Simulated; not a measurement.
Total energies of Au(NCMe)H (C₂H₄AuN) from the program at PBE-D4/def2-TZVPD, gas phase (1 Eh = 27.2114 eV = 2625.5 kJ/mol). The reference geometry is relaxed at B3LYP-D4/def2-SVP.

| state | geometry | energy (Eh) |
| --- | --- | --- |
| charge 0 singlet | reference | -269.04388 |
| charge -1 doublet | reference | -269.02996 |
| free Au atom (doublet) | – | -135.74601 |
| free N atom (quartet) | – | -54.53224 |
| free C atom (triplet) | – | -37.79605 |
| free H atom (doublet) | – | -0.49962 |

In the def2 sets Au takes a core potential; there is no spin–orbit coupling.

**Question.** Work out the vertical electron affinity, to the doublet.

**Answer.** E(charge 0 singlet) − E(charge -1 doublet) = -269.04388 − (-269.02996) = -0.01392 Eh = -0.38 eV; negative, so the extra electron isn't bound.

**Question.** What is the binding energy per atom against free atoms?

**Answer.** Atoms: 1 × (-135.74601) + 1 × (-54.53224) + 2 × (-37.79605) + 4 × (-0.49962) = -267.86883 Eh. Binding: -267.86883 − (-269.04388) = 1.17505 Eh = 31.97 eV, or 4.00 eV for each of 8 atoms (no zero-point energy, no counterpoise term).

At PBE-D4/def2-TZVPD the highest occupied level of the charge -1 doublet lies above zero (up to 1.98 eV). By energy differences it is unbound by 0.38 eV (vertical, to the charge 0 singlet, at PBE-D4/def2-TZVPD) and held by the finite basis.

Time and hardware: of two timed runs behind this (PBE-D4/def2-TZVPD single point; inputs of 8 atoms), the shorter needed 1.9 s of wall time and the longer 22 s, on 4 threads of Arm Neoverse V1. Launch command: `dft run in.yaml --threads 4 --pin off --events-out ev --progress --plain --max-ram 3916MiB`. The hosts were shared with other jobs. The program was a development build.
